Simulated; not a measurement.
Th85+, configuration 1s1 2s2 2p1 3d1 (not the ground configuration). All-electron calculation, scalar-relativistic Kohn-Sham, PBEsol, spin-polarised, spherical densities, finite nucleus; open shells are filled with parallel spins first (spin-orbit coupling, left out, can overturn this in heavy ions); Fermi nuclear charge, rms radius 5.7848 fm. Program: a radial shooting solver on a logarithmic mesh with Libxc functionals.

Local quantities along the radius. ELF = 1/(1 + alpha^2) is the electron localisation function; alpha = (tau - tau_W)/tau_unif compares the Pauli kinetic energy density with that of the uniform gas (summed over spins); r v_xc is r times the local exchange-correlation potential of spin up (hartree bohr). tau is taken from the large components.

r (bohr)     ELF     alpha   r v_xc
0.0006843  1.000  0.005577  -0.1190
0.0008425  1.000  0.005981  -0.1308
0.001037   1.000  0.006507  -0.1456
0.001277   1.000  0.007201  -0.1636
0.001572   1.000  0.008133  -0.1850
0.001936   1.000  0.009411  -0.2100
0.002384   1.000   0.01121  -0.2385
0.002935   1.000   0.01383  -0.2703
0.003613   1.000   0.01779  -0.3050
0.004449   0.999   0.02406  -0.3416
0.005477   0.999   0.03458  -0.3788
0.006744   0.997   0.05342  -0.4143
0.008303   0.992   0.08985  -0.4454
0.01022    0.973    0.1662  -0.4686
0.01259    0.898    0.3375  -0.4807
0.01562    0.642    0.7462  -0.4809
0.01923    0.312     1.485  -0.4741
0.02368    0.187     2.082  -0.4700
0.02916    0.278     1.612  -0.5113
0.0359     0.570    0.8691  -0.6002
0.0442     0.774    0.5402  -0.6730
0.05441    0.788    0.5187  -0.7064
0.067      0.628    0.7702  -0.6959
0.08249    0.321     1.454  -0.6543
0.1016     0.134     2.537  -0.6093
0.125      0.079     3.413  -0.5671
0.154      0.051     4.293  -0.4870
0.1895     0.023     6.531  -0.3944
0.2334     0.005     13.63  -0.3630
0.2873     0.001     42.23  -0.2606
0.3538     0.000     211.7  -0.1237

On this mesh the ELF has minima near r = 0.024 bohr, which separate the shells, and maxima near 0.049 (0.80).

The run behind this took 0.1 s (wall time) on one thread (processor not recorded).
